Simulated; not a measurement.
Method: frozen-core SC-NEVPT2@CASSCF(6e,6o)/aug-cc-pVTZ // PBE0-D3(BJ)/def2-TZVPD run with an electronic-structure code.

Input:
```yaml
crystal:
  periodic: [false, false, false]
  atoms:
    - { symbol: N, position_ang: [-1.605461, 0.267515, -0.14411] }
    - { symbol: Al, position_ang: [0.093512, 0.364263, 0.603815] }
    - { symbol: N, position_ang: [1.553763, -0.468647, -0.189371] }
    - { symbol: H, position_ang: [-2.006607, 1.136976, -0.468631] }
    - { symbol: H, position_ang: [-2.309848, -0.217539, 0.395099] }
    - { symbol: H, position_ang: [2.288948, 0.135941, -0.530244] }
    - { symbol: H, position_ang: [1.985691, -1.21851, 0.333442] }
basis:
  gaussian: { orbitals: aug-cc-pVTZ }
correlation:
  method: sc_nevpt2
  active_space: { window: { electrons: 6, orbitals: 6 } }
total_charge: -1
magnetization:
  spin_polarized: false
  initial_magnetization: 2
```

Output:

```
Functional definition: HF
1344 factors; integrals over basis functions are off by at most 5.3e-4 eV
mean field evaluation 1: about -9608.3038 eV, gradient 2.6e1 eV
mean field evaluation 2: about -9608.3106 eV, gradient 2.6e1 eV
mean field evaluation 4: about -9610.8227 eV, gradient 4.5e0 eV
mean field evaluation 8: about -9610.9548 eV, gradient 1.0e-1 eV
mean field evaluation 16: about -9610.9550 eV, gradient 1.2e-3 eV
mean field evaluation 32: about -9611.3571 eV, gradient 2.3e-6 eV
mean field evaluation 64: about -9611.3514 eV, gradient 3.9e-1 eV
mean field evaluation 96: about -9611.3578 eV, gradient 1.5e-1 eV
mean field evaluation 128: about -9611.1064 eV, gradient 6.7e-1 eV
mean field -9611.35710110 eV, -353.2108586535 hartree, gradient 2.4e-6 eV, S^2 2.000000; 13 other end points of the search recorded, 0 dependent functions left out
reference -9611.35710110 eV, -353.2108586535 hartree; 17, 15 occupied and 217, 219 virtual orbitals, 1344 factors
state -9612.32053092 eV, -353.2462640465 hartree
state -9612.32053092 eV, -353.2462640465 hartree; corrected -9625.23983184 eV, -353.7210395982 hartree
state -9612.16809841 eV, -353.2406622552 hartree
state -9612.16809841 eV, -353.2406622552 hartree; corrected -9625.21614483 eV, -353.7201691167 hartree
state -9612.32053092 eV, -353.2462640465 hartree; corrected -9625.23983184 eV, -353.7210395982 hartree
Total energy: -9625.23983184 eV, -353.7210395982 hartree
```
